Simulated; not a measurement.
`CC[Si](N)(N)Cl` + `CCC(C)C#N` → `N#C[Si](N)(N)Cl` + `CCC(C)CC`  (formal exchange of groups at the Si–C bond)

Gas-phase electronic energies from the program, PBE0-D4/def2-TZVP geometries. CBS: MP2 limit from def2 TZ/QZ plus the TZ coupled-cluster correction, frozen cores. DFT in def2-TZVPP. B3LYP here is the variant with VWN-RPA as its local correlation; programs differ in this. One conformer a species, not always the lowest.

```
             level  ΔE (kJ/mol)  difference from CCSD(T)/CBS
            PBE-D4          2.5                          8.5
         r2SCAN-D4         -0.3                          5.7
           PBE0-D4          2.7                          8.7
          B3LYP-D4         -1.1                          4.9
           ωB97X-V         -1.6                          4.4
           ωB97M-V         -2.5                          3.5
            B2PLYP         -3.7                          2.3
               PBE          3.1                          9.1
            r2SCAN         -0.1                          5.9
              PBE0          3.0                          9.0
             B3LYP         -0.4                          5.6
     HF/def2-TZVPP         -1.9                          4.1
    MP2/def2-TZVPP         -6.9                         -0.9
SCS-MP2/def2-TZVPP         -8.6                         -2.6
   CCSD/def2-TZVPP         -7.1                         -1.1
CCSD(T)/def2-TZVPP         -7.7                         -1.7
     HF/def2-QZVPP         -1.7                          4.3
    MP2/def2-QZVPP         -5.8                          0.2
SCS-MP2/def2-QZVPP         -7.6                         -1.6
      HF/CBS(def2)         -1.6                          4.4
     MP2/CBS(def2)         -5.2                          0.8
    CCSD/CBS(def2)         -5.4                          0.6
       CCSD(T)/CBS         -6.0                            0
```

Largest T1 diagnostic among the species: 0.011.

In def2-TZVPP, CCSD(T) changes the Hartree–Fock value by −5.8 kJ/mol (the triples alone add −0.6 kJ/mol) and MP2 changes it by −5.0 kJ/mol.

CCSD(T)/CBS has its own doubt, a few kJ/mol and more with outer-core shells, so smaller differences from it don't rank the levels.

Wall-clock times of runs on species here (10 to 20 atoms): PBE0-D4/def2-TZVPP single point (4 runs), 2.2 to 16 s each on 2 to 4 threads, plus one NVIDIA H100 GPU for 3 of the runs; wB97X-V/def2-TZVPP single point (4 runs), 4.1 to 18 s each on 2 to 4 threads, plus one NVIDIA H100 GPU for 3 of the runs; B97M-V/def2-TZVPP single point (2 runs), 4 to 19 s each on 2 to 4 threads, plus one NVIDIA H100 GPU for one of the runs; PBE0-D4/def2-TZVP vibrational analysis (2 runs), 1.7 to 4.7 min each on 2 to 4 threads, plus one NVIDIA H100 GPU for one of the runs. The processor was AMD EPYC 7R13 (where recorded). Some hosts and some GPUs were shared, so the times are rough. The program was a development build.
